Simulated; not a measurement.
Es61+, configuration [Kr] 4d2. Calculated with a radial shooting solver on a logarithmic mesh with Libxc functionals: non-relativistic Kohn-Sham, PBE, spin-polarised, spherical densities, point nucleus; open shells are filled with parallel spins first (spin-orbit coupling, left out, can overturn this in heavy ions); relativity is left out, which matters for an element this heavy.

Unscreened Slater integrals over Kohn-Sham orbitals (hartree). They are taken over the spin-up orbitals.

\begin{tabular}{lr}
integral & value \\ \hline
F0(4d,4d) & 3.2125 \\
F2(4d,4d) & 1.6375 \\
F4(4d,4d) & 1.1196 \\
F0(4d,4p) & 3.1237 \\
F2(4d,4p) & 1.5888 \\
G1(4d,4p) & 1.8902 \\
G3(4d,4p) & 1.2340 \\
F0(4d,4s) & 3.0908 \\
G2(4d,4s) & 1.4232 \\
F0(4d,3d) & 4.0813 \\
F2(4d,3d) & 1.2638 \\
F4(4d,3d) & 0.64461 \\
G0(4d,3d) & 0.38833 \\
G2(4d,3d) & 0.50863 \\
G4(4d,3d) & 0.40616 \\
F0(4p,4p) & 3.0555 \\
F2(4p,4p) & 1.5897 \\
F0(4p,4s) & 3.0256 \\
G1(4p,4s) & 2.0200 \\
F0(4p,3d) & 3.8783 \\
F2(4p,3d) & 1.1178 \\
G1(4p,3d) & 0.35874 \\
G3(4p,3d) & 0.36399 \\
F0(4s,4s) & 2.9992 \\
F0(4s,3d) & 3.7988 \\
G2(4s,3d) & 0.33580 \\
F0(3d,3d) & 7.1622 \\
F2(3d,3d) & 3.7072 \\
F4(3d,3d) & 2.3991 \\
\end{tabular}

Derived for the open shells (J is the average intra-shell exchange parameter used in DFT+U). 4d: Racah B = F2/49 - 5 F4/441 = 0.02072 hartree, C = 35 F4/441 = 0.08886 hartree, C/B = 4.29, F4/F2 = 0.684, J = (F2 + F4)/14 = 0.1969 hartree.

Run time: the run behind this took 0.18 s (wall time) on one thread (processor not recorded).
